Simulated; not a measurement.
Values are calculated unless marked as measured or tabulated.
The seaborgium ion Sg3+, configuration [Rn] 5f14 6d3. Code: a radial shooting solver on a logarithmic mesh with Libxc functionals. Model: scalar-relativistic Kohn-Sham, SCAN, spin-polarised, spherical densities, finite nucleus; open shells are filled with parallel spins first (spin-orbit coupling, left out, can overturn this in heavy ions); meta-GGA in the generalised Kohn-Sham scheme; Fermi nuclear charge, rms radius 5.97 fm (estimated from 0.836 A^(1/3) + 0.57 fm).

Normalised radial functions P(r) = r R(r), r in bohr:

r	6p down	5f down	6d up
0.001169	0.0054	0.0000	0.0000
0.001584	0.0086	0.0000	0.0001
0.002147	0.0137	0.0000	0.0001
0.002887	0.0213	0.0000	0.0003
0.003913	0.0331	0.0000	0.0006
0.005303	0.0507	0.0000	0.0013
0.007187	0.0758	0.0001	0.0029
0.009662	0.1082	0.0003	0.0060
0.0131	0.1475	0.0010	0.0125
0.01775	0.1846	0.0028	0.0250
0.02405	0.2005	0.0079	0.0472
0.03234	0.1680	0.0203	0.0816
0.04383	0.0593	0.0504	0.1282
0.0594	-0.1142	0.1154	0.1707
0.0805	-0.2583	0.2362	0.1712
0.1082	-0.2198	0.4112	0.0875
0.1467	0.0646	0.5978	-0.0853
0.1988	0.3545	0.6468	-0.2336
0.2694	0.2353	0.3843	-0.1771
0.3622	-0.2719	-0.1949	0.1040
0.4909	-0.5375	-0.8538	0.3554
0.6653	-0.0651	-1.1834	0.2474
0.9017	0.7089	-1.0544	-0.1985
1.212	1.0306	-0.6936	-0.6316
1.643	0.7889	-0.3386	-0.8097
2.227	0.3646	-0.1205	-0.6801
3.018	0.0978	-0.0287	-0.3865
4.057	0.0144	-0.0042	-0.1442
5.499	0.0009	-0.0003	-0.0293

6p down: eigenvalue -67.196 eV, 4 radial nodes at r = 0.0490, 0.139, 0.313, 0.683 bohr, <r> = 1.36 bohr, 90 % of the charge inside 1.94 bohr. 5f down: eigenvalue -57.617 eV, 1 radial node at r = 0.332 bohr, <r> = 0.856 bohr, 90 % of the charge inside 1.32 bohr. 6d up: eigenvalue -30.334 eV, 3 radial nodes at r = 0.128, 0.329, 0.799 bohr, <r> = 1.96 bohr, 90 % of the charge inside 2.89 bohr.

Empty levels of this run are not shown, since the potential may be unsettled where no density lies.

The calculation behind this took 0.42 s (wall time) on one thread (processor not recorded).
